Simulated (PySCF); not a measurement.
An unknown is described by computed data only.

Elements present: C, F, H and Si. Monoisotopic mass: 144.0227 u.

- Rotational structure: rotational constants A, B, C: 4.049, 0.577, 0.564 GHz [GFN2-xTB]
- Dipole: 1.86 D [PBE0/def2-SVPD]
- 13C NMR: chemical shifts (computed TMS as zero) by class: 106.9 (1 C), 91.1 (1 C), 82.8 (1 C), 23.3 (2 C) ppm [GIAO PBE0/pcSseg-1]
- UV, strongest line: among the 8 lowest singlet transitions: S6 at 6.64 eV (187 nm, f = 0.040) [TDDFT PBE0/def2-SVPD]
- Triplet: lowest triplet excitation (Tamm–Dancoff): 4.91 eV [TDA PBE0/def2-SVPD]
- NMR, other nuclei: isotropic shieldings of nuclei other than C and H, by class: 319 (1 F), 416 (1 Si), 447 (1 Si) ppm [GIAO PBE0/pcSseg-1]
- Polarisability: 113.0 au [PBE0/def2-SVPD]
- 1H NMR: chemical shifts (computed TMS as zero) by class: 5.33 (1 H), 4.52 (1 H), 4.48 (2 H), 2.06 (2 H), 1.98 (1 H), 1.77 (2 H) ppm [GIAO PBE0/pcSseg-1]
- UV, first state: lowest singlet excitation: 5.76 eV (215 nm, f = 0.013) [TDDFT PBE0/def2-SVPD]

Gas-phase values; electronic properties from PySCF, density fitting. Levels stand in brackets. One conformer (not necessarily the lowest) at the GFN2-xTB geometry, without solvent, vibrations or thermal averaging. Each NMR value is the plain mean over a class of atoms that symmetry, rotation or inversion makes alike.

Q: Which formula fits the mass and the elements?

A: C5H9FSi2 (calculated 144.0227). No other formula that holds each of these elements comes within 0.0003 u with a fitting electron parity and a possible valence count.

Q: Propose a structure and show how it fits.

A: Numbering: `[CH:1]#[C:2][SiH2:3][Si@H:4]1[CH2:5][C@@H:6]([F:7])[CH2:8]1`. Its formula, C5H9FSi2, gives 3 degrees of unsaturation: 1 ring and 2 π bonds in the structure found. 5 carbons fall into 4 classes; from least to most shielded: terminal alkyne carbon [C1] (106.9 ppm), sp3 C–F carbon [C6] (91.1 ppm), alkyne carbon [C2] (82.8 ppm), ring sp3 carbon bound to silicon [C5/C8] (23.3 ppm, 2 C). Hydrogen classes from least to most shielded: 1 H on an sp3 C–F carbon, C6 (5.33 ppm), 1 H on an SiH silicon, Si4 (4.52 ppm), 2 H on an SiH2 silicon, Si3 (4.48 ppm), 2 H on 2 like atoms (sp3 carbon bound to silicon), C5/C8 (2.06 ppm), 1 H on a terminal alkyne carbon, C1 (1.98 ppm), 2 H on 2 like atoms (sp3 carbon bound to silicon), C5/C8 (1.77 ppm). The other shieldings belong to: 319 ppm, alkyl fluorine [F7]; 416 ppm, SiH silicon [Si4]; 447 ppm, SiH2 silicon [Si3]. S1 is mainly HOMO→LUMO (weight 0.82); the largest Löwdin shares of the orbital it empties are 0.17 on the alkyne carbon, 0.17 on the terminal alkyne carbon, 0.15 on the SiH silicon and 0.13 on the SiH2 silicon, of the orbital it fills 0.26 on the SiH2 silicon, 0.23 on the SiH silicon, 0.10 on the alkyne carbon and 0.09 on the terminal alkyne carbon. The optimised geometry has point group C1 and is an asymmetric top. Structure: `C#C[SiH2][Si@H]1C[C@@H](F)C1`. Computed isomers that give other values at the same levels: `CC1=C[SiH2]C=C[Si@@H]1F` (13C chemical shifts (computed TMS as zero) by class: 167.4 (1 C), 156.8 (1 C), 155.3 (1 C), 143.2 (1 C), 31.2 (1 C) ppm); `C#C[C@@H]1CC[SiH2][Si@H]1F` (13C chemical shifts (computed TMS as zero) by class: 87.8 (1 C), 77.4 (1 C), 32.7 (1 C), 25.6 (1 C), 11.0 (1 C) ppm); `C#C[Si@@H]1C[SiH2][C@H](F)C1` (13C chemical shifts (computed TMS as zero) by class: 105.1 (1 C), 92.5 (1 C), 89.1 (1 C), 24.5 (1 C), -11.5 (1 C) ppm). The assignments are read from this structure; whether some other isomer fits the data as well wasn't checked.

Shape of the structure used: `[CH:1]#[C:2][SiH2:3][Si@H:4]1[CH2:5][C@@H:6]([F:7])[CH2:8]1`: C2–Si3–Si4–C5 108°.

Wall time of the runs with 17 atoms in the input: PBE0/pcSseg-1 NMR shielding (4 runs), 35 s to 2.1 min each; TDDFT PBE0/def2-SVPD, 2.4 min. They ran on one thread of various Arm Neoverse and Intel Xeon processors. This isn't a like-for-like benchmark. The hosts were shared, so the times are rough.
